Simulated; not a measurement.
Consider the cleavage of the B–Si bond: `BB[SiH2]C` + HCl → `BBCl` + `C[SiH3]`.

Calculated with an electronic-structure code (gas phase, PBE0-D4/def2-TZVP geometries, no zero-point term in ΔE). CCSD(T)/CBS is the MP2 limit (def2-TZVPP, def2-QZVPP) plus CCSD(T) − MP2 in def2-TZVPP, frozen cores. This one scheme is used for every species. Functionals use def2-TZVPP. Each species was taken in one conformer, which may not be the lowest.

`BB[SiH2]C`:

```xyz
12

B     2.465    0.009    0.195
B     1.129   -0.556   -0.490
Si   -0.510    0.621   -0.273
C    -1.997   -0.357    0.328
H     3.195    0.792   -0.350
H     2.722   -0.239    1.343
H     0.953   -1.564   -1.111
H    -0.769    1.180   -1.635
H    -0.283    1.784    0.633
H    -2.218   -1.180   -0.354
H    -2.877    0.286    0.394
H    -1.811   -0.777    1.319
```

HCl:

```xyz
2

Cl    0.156   -0.267    0.559
H    -0.156    0.267   -0.559
```

`BBCl`:

```xyz
6

B    -0.099   -0.759    0.427
B     0.111    0.752   -0.212
Cl    0.032    0.922   -1.954
H     0.824   -1.502    0.604
H    -1.184   -1.168    0.728
H     0.316    1.755    0.406
```

`C[SiH3]`:

Cartesian coordinates in Å:
```
C 0.699 0.523 -0.461
Si -0.625 -0.468 0.413
H 1.685 0.087 -0.291
H 0.715 1.553 -0.098
H 0.519 0.546 -1.538
H -0.644 -1.871 -0.082
H -1.969 0.126 0.177
H -0.380 -0.496 1.880
```

CCSD(T)/CBS gives -22.9 kcal/mol.

Problem. Another level gave -22.4 kcal/mol. Which?
A. LDA (SPW92)/def2-TZVPP
B. LC-ωPBE/def2-TZVPP
C. SCS-MP2/def2-TZVPP
D. PBE/def2-TZVPP

Solution. B. LC-ωPBE -22.4, LDA (SPW92) -18.8, PBE -20.1, SCS-MP2/def2-TZVPP -25.5 kcal/mol.

Largest T1 diagnostic among the species: 0.013.

In def2-TZVPP, CCSD(T) changes the Hartree–Fock value by +4.7 kcal/mol (the triples alone add +0.3 kcal/mol) and MP2 changes it by +2.9 kcal/mol. Leaving LDA and LC-ωPBE aside and taking each functional with its dispersion term where it has one, the values, not all of them listed here, spread over 4.7 kcal/mol, from B2PLYP to PBE-D4. LDA lies +1.3 kcal/mol from PBE without D4.

CCSD(T)/CBS has its own doubt, a few kJ/mol and more with outer-core shells, so smaller differences from it don't rank the levels.

Wall times of runs on species here (2 to 12 atoms): CCSD(T)/def2-QZVPP single point, 0.95 s on 2 threads; PBE-D4/def2-TZVPP single point (4 runs), 0.25 to 4 s each on 2 to 4 threads; LC-wPBE/def2-TZVPP single point (3 runs), 0.75 to 4.1 s each on 2 to 4 threads; CCSD(T)/def2-TZVPP single point (4 runs), 0.25 s to 10 min each on 2 to 4 threads; MP2/def2-QZVPP single point (2 runs), 6 to 37 s each on 2 threads; PBE0-D4/def2-TZVP vibrational analysis (4 runs), 1.5 s to 3.5 min each on 2 to 4 threads. They ran on Arm Neoverse V1 or Arm Neoverse V2 (where recorded). Some hosts were shared with other jobs. The program was a development build.
